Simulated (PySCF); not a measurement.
Electron correlation in Po⁷³⁺ (polonium, charge +73)

[Ne] 3s1, 2S determinant. Computed with PySCF 2.14 in an uncontracted even-tempered set (16 s from 24 bohr⁻², ratio 2.5; 10 p from 31 bohr⁻², ratio 2.5; 4 d from 110 bohr⁻², ratio 2.7; 4 f from 170 bohr⁻², ratio 2.7), with no relativity, point nucleus. Frozen: 1s2; 9 electrons correlated; the 17 highest virtual orbitals of each spin left out.

```
  level  correlation energy (mhartree)
   CCSD                        -321.58
    (T)                          -0.04
CCSD(T)                        -321.62
```

Diagnostics: T1 = 2.7e-05, D1 = 0.0001, largest double amplitude 0.002.

Question: Is a single reference adequate?

Answer: Yes, within this model without spin-orbit coupling: T1 lies below 0.03 and no double amplitude reaches 0.07.

At this charge a non-relativistic calculation is a model, useful for the Z dependence of the correlation energy.
